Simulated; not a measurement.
All-electron atom: Si IV in [Ne] 3s1.

All-electron calculation, Dirac Kohn-Sham, Wu-Cohen GGA, spin-unpolarised, spherical densities, finite nucleus; Fermi nuclear charge, rms radius 3.1224 fm. Program: a radial shooting solver on a logarithmic mesh with Libxc functionals.

Energy parts (hartree):
part                      energy
total                 -287.48740
kinetic                288.38869
electron-nucleus      -672.25228
Hartree                115.94515
exchange-correlation   -19.56896

Orbitals (lengths in bohr, moments of r in powers of bohr; r(max) is where P^2 peaks):
| orbital | occ. | eigenvalue (hartree) | r(max) | <1/r> |
|---|---|---|---|---|
| 1s1/2 | 2 | -66.96560 | 0.07266 | 13.63 |
| 2s1/2 | 2 | -6.45508 | 0.4542 | 2.588 |
| 2p1/2 | 2 | -4.86874 | 0.3853 | 2.482 |
| 2p3/2 | 4 | -4.84467 | 0.3870 | 2.469 |
| 3s1/2 | 1 | -1.44702 | 1.635 | 0.7432 |

The highest occupied level is 3s1/2 at -39.375 eV. Summed over all electrons, <r^2> = 6.850 bohr^2, which gives a Langevin (diamagnetic) susceptibility term of -5.43 x 10^-6 cm^3/mol. For comparison, the ionisation energy in NIST's Atomic Spectra Database is 45.142 eV (measured). In exact Kohn-Sham theory the highest level is minus the ionisation energy, but local and semilocal functionals leave it too shallow, through self-interaction and a potential that decays too fast; potentials with the right tail come closer. The electron density at the nucleus is 1904 e/bohr^3.

Beside tabulated values, note that spin-unpolarised runs miss the spin-polarisation part of the exchange energy of open shells.

Time and hardware: the calculation behind this needed 0.05 s (wall time) on one thread (processor not recorded).
